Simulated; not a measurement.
Harmonic frequencies (cm⁻¹) at PBE0-D4/def2-TZVP from the program: 89, 283, 302, 398, 474, 516, 539, 651, 825, 890, 981, 1099, 1124, 1156, 1205, 1369, 1396, 1451, 1479, 1612, 1738, 3047, 3103, 3526, 3619, 3747, 3859.

Each molecule was computed in one conformer, which needn't be the lowest.

Which molecule is it?
A. `N=C(O)CN`
B. `N=C(N)CO`
C. `[AlH2][N]1[SiH2]C1=[Se]`
D. `O/C=[C](\S)[InH2]`

B.

Wall-clock times of runs on species here: PBE0-D4/def2-TZVP vibrational analysis (4 runs), 75 s to 3.5 min each. They ran on 4 threads of various Arm Neoverse and Intel Xeon processors. Shared hosts; development build.
